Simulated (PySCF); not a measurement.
## Spin-rotation constants: SMILES FC(F)(F)C(F)(F)[SiH2][GeH3], C$_{2}$H$_{5}$F$_{5}$GeSi

Geometry:
| atom | x (Å) | y (Å) | z (Å) |
| --- | --- | --- | --- |
| F1 | -1.244 | -0.004 | 1.824 |
| C2 | -1.520 | 0.504 | 0.612 |
| F3 | -2.785 | 0.907 | 0.627 |
| F4 | -0.749 | 1.600 | 0.485 |
| C5 | -1.158 | -0.503 | -0.470 |
| F6 | -2.115 | -1.464 | -0.516 |
| F7 | -1.209 | 0.146 | -1.670 |
| Si8 | 0.622 | -1.217 | -0.184 |
| Ge9 | 1.956 | 0.692 | -0.120 |
| H10 | 0.764 | -2.097 | -1.342 |
| H11 | 0.477 | -2.006 | 1.038 |
| H12 | 1.596 | 1.732 | -1.126 |
| H13 | 1.976 | 1.367 | 1.212 |
| H14 | 3.388 | 0.342 | -0.393 |

Theory: PySCF, GIAO B97-2/pcSseg-1 magnetisability, rotational g tensor and spin-rotation constants, non-relativistic, gas phase. Geometry: GFN2-xTB.

The calculation is non-relativistic, which matters for the atoms heavier than Zn.

Give the nuclear spin-rotation constants along the inertial axes (H = +C I·J) beside the isotropic shieldings.

Rotational constants 1.5333, 0.6468, 0.5701 GHz. A star marks the isotopologue with that one atom substituted, in its own axes.
```
atom  isotope  Caa (kHz)  Cbb (kHz)  Ccc (kHz)  mean (kHz)  σ (ppm)
  F1      19F      1.821      1.025      0.520       1.122    256.5
  F3      19F      1.397      0.889      0.604       0.963    276.4
  F4      19F      1.713      0.888      0.728       1.109    251.8
  F6      19F      1.445      0.864      0.203       0.838    318.1
  F7      19F      1.429      0.589      0.496       0.838    313.6
 H10       1H     -0.147      0.020     -0.052      -0.060     27.8
 H11       1H     -0.137     -0.064      0.021      -0.060     27.6
 H12       1H     -0.144     -0.060      0.011      -0.064     28.4
 H13       1H     -0.143     -0.001     -0.041      -0.062     28.4
 H14       1H      0.021     -0.054     -0.057      -0.030     28.7
  C2     13C*      0.459      0.203      0.172       0.278     57.4
  C5     13C*      0.443      0.215      0.166       0.274     59.7
 Si8    29Si*     -0.818     -0.366     -0.320      -0.501    415.4
 Ge9    73Ge*     -0.353     -0.151     -0.130      -0.211   1679.5
```
For the geometry as given, no vibrational averaging.

Time and hardware: the PySCF run behind this (14 atoms in its input) took 48 s of wall time on one thread of Arm Neoverse V1, with a peak memory of 0.99 GiB. The host was shared, so the time is rough.
